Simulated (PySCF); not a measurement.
# Quadrupole couplings in SMILES Ic1occp1, C₃H₂IOP

Molfile (atoms numbered from 1):
```
C3H2IOP
     RDKit          3D

  8  8  0  0  0  0  0  0  0  0999 V2000
    3.1612   -0.0293    0.9978 I   0  0  0  0  0  0  0  0  0  0  0  0
    1.2040    0.1842    0.3517 C   0  0  0  0  0  0  0  0  0  0  0  0
    0.4856   -0.9437    0.3301 O   0  0  0  0  0  0  0  0  0  0  0  0
   -0.7716   -0.7164   -0.0978 C   0  0  0  0  0  0  0  0  0  0  0  0
   -1.0411    0.5753   -0.4104 C   0  0  0  0  0  0  0  0  0  0  0  0
    0.3884    1.6096   -0.1549 P   0  0  0  0  0  0  0  0  0  0  0  0
   -1.3978   -1.6066   -0.1310 H   0  0  0  0  0  0  0  0  0  0  0  0
   -2.0128    0.9137   -0.7708 H   0  0  0  0  0  0  0  0  0  0  0  0
  1  2  1  0
  2  3  1  0
  3  4  1  0
  4  5  2  0
  5  6  1  0
  6  2  2  0
  4  7  1  0
  5  8  1  0
M  END
```

[PySCF 2.14 with density-fitted X2C routines: field gradients with picture change; PBE0/pcJ-1 (dyall-v2z on I, pcJ-1 with s functions decontracted on P), spin–orbit X2C-1e with SNSO screening, gas phase, finite nuclei, PBE0-D3(BJ)/def2-SVP geometry]

Quadrupole moments (barn): 127I -0.696, 17O -0.02558.

**Question.** Give Vzz, the asymmetry η and eQq/h.

**Answer.** 
| nucleus | atoms | Vzz (au) | η | eQq/h (MHz) |
| --- | --- | --- | --- | --- |
| 127I | I1 | 13.028 | 0.04 | -2130.5 |
| 17O | O3 | 1.470 | 0.06 | -8.83 |

**Question.** Where would the pure NQR of 127I at I1 lie?

**Answer.** I = 5/2 and η near 0: ν(±1/2 ↔ ±3/2) = 3/20 |eQq/h| = 320 MHz and ν(±3/2 ↔ ±5/2) = 639 MHz, for the free molecule; solids mostly lie some per cent lower.

**Question.** What do the heavy atoms' gradients become without picture change, and without relativity?

**Answer.** 
| atoms | with picture change | without | non-relativistic |
| --- | --- | --- | --- |
| I1 | 13.028 | 14.141 | 11.061 |

Vzz in au. Without picture change the untransformed operator acts on decoupled orbitals, whose amplitude near the nucleus is too large.

Of two timed runs behind this (inputs of 8 atoms), the shorter needed 59 s of wall time and the longer 3.5 min, on one thread of Intel Xeon Platinum 8488C. The hosts were shared with other jobs.
